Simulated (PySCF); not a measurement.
Atomic charges by several schemes

Compound: C7H13PS.
Cartesian coordinates in Å at the GFN2-xTB level; atoms count from 1:
```xyz
22
C7H13PS angstrom
C     -2.3975    0.7383   -0.4187
C     -2.6963   -0.6523    0.1185
C     -1.4375   -1.5078    0.1357
P     -0.1651   -0.7091    1.2135
S     -0.6869   -0.1880    3.0094
C      1.4949   -1.2068    0.6974
C      1.1805    0.0104    0.2346
C      1.7600    1.1620   -0.4783
C      3.2061    0.8982   -0.8873
H     -1.6588    1.2240    0.2237
H     -1.9994    0.6872   -1.4311
H     -3.2956    1.3506   -0.4282
H     -3.4597   -1.1415   -0.4913
H     -3.0786   -0.5680    1.1392
H     -1.0087   -1.6282   -0.8607
H     -1.6431   -2.4956    0.5598
H      2.3320   -1.8732    0.7495
H      1.7033    2.0362    0.1784
H      1.1481    1.3842   -1.3586
H      3.8171    0.7066   -0.0084
H      3.2631    0.0326   -1.5437
H      3.6116    1.7597   -1.4122
```

Density: PBE0/pcSseg-1 (PySCF); schemes: Mulliken, IAO, Hirshfeld and ESP-fitted. One conformer (not necessarily the lowest) at the GFN2-xTB geometry, without solvent, vibrations or thermal averaging.

Give the atomic charges in each scheme.

In e:

| atom | environment | Mulliken | IAO | Hirshfeld | ESP-fitted |
| --- | --- | --- | --- | --- | --- |
| C1 | methyl carbon | -0.293 | -0.416 | -0.120 | -0.245 |
| C2 | chain CH2 carbon | -0.270 | -0.250 | -0.069 | +0.125 |
| C3 | sp3 carbon bound to phosphorus | -0.352 | -0.465 | -0.100 | -0.247 |
| P4 | phosphorus bonded to 3 C and S | +0.462 | +1.001 | +0.294 | +0.194 |
| S5 | sulfur bonded to P | -0.350 | -0.589 | -0.318 | -0.343 |
| C6 | alkene CH carbon | -0.243 | -0.385 | -0.092 | -0.269 |
| C7 | fully substituted alkene carbon | -0.211 | -0.168 | -0.015 | -0.037 |
| C8 | allylic carbon | -0.191 | -0.269 | -0.057 | +0.215 |
| C9 | methyl carbon | -0.281 | -0.417 | -0.112 | -0.369 |
| H10 | methyl hydrogen | +0.144 | +0.136 | +0.028 | +0.041 |
| H11 | methyl hydrogen | +0.108 | +0.131 | +0.035 | +0.071 |
| H12 | methyl hydrogen | +0.126 | +0.148 | +0.046 | +0.080 |
| H13 | methylene hydrogen | +0.127 | +0.139 | +0.043 | +0.004 |
| H14 | methylene hydrogen | +0.146 | +0.152 | +0.033 | +0.014 |
| H15 | methylene hydrogen | +0.147 | +0.153 | +0.044 | +0.116 |
| H16 | methylene hydrogen | +0.168 | +0.162 | +0.051 | +0.123 |
| H17 | vinylic hydrogen | +0.094 | +0.172 | +0.068 | +0.199 |
| H18 | methylene hydrogen | +0.155 | +0.167 | +0.058 | +0.020 |
| H19 | methylene hydrogen | +0.143 | +0.158 | +0.052 | +0.014 |
| H20 | methyl hydrogen | +0.126 | +0.147 | +0.044 | +0.104 |
| H21 | methyl hydrogen | +0.119 | +0.143 | +0.041 | +0.097 |
| H22 | methyl hydrogen | +0.125 | +0.148 | +0.047 | +0.095 |

Mean size of the charges over all atoms: IAO 0.269 e, Mulliken 0.199 e, ESP-fitted 0.137 e, Hirshfeld 0.080 e. Each set sums to the total charge, 0, to within 0.001 e. The IAO scheme projects the occupied orbitals on a minimal set of polarised atomic orbitals and counts the electrons in each atom's part of it.

Lowest charge. The schemes don't all agree: Mulliken C3 (-0.352); IAO S5 (-0.589); Hirshfeld S5 (-0.318); ESP-fitted C9 (-0.369).

Highest charge. The schemes don't all agree: Mulliken P4 (+0.462); IAO P4 (+1.001); Hirshfeld P4 (+0.294); ESP-fitted C8 (+0.215).

Sum the charges by element, for elements with more than one atom.

```tsv
element	atoms	Mulliken	IAO	Hirshfeld	ESP-fitted
C	7	-1.841	-2.369	-0.566	-0.828
H	13	+1.728	+1.958	+0.590	+0.978
```

How many electrons does the IAO scheme count on S5?

Z − q = 16 − (-0.589) = 16.589.

How closely do the schemes follow one another over all atoms?

Correlation coefficient and root-mean-square difference: Mulliken with IAO 0.96, 0.140 e; IAO with Hirshfeld 0.95, 0.235 e; Mulliken with Hirshfeld 0.90, 0.131 e; Hirshfeld with ESP-fitted 0.74, 0.117 e; IAO with ESP-fitted 0.73, 0.243 e; Mulliken with ESP-fitted 0.71, 0.157 e.

Run time: the PBE0/pcSseg-1 NMR shielding run behind this (22 atoms in its input) took 2.4 min on one thread (processor not recorded).
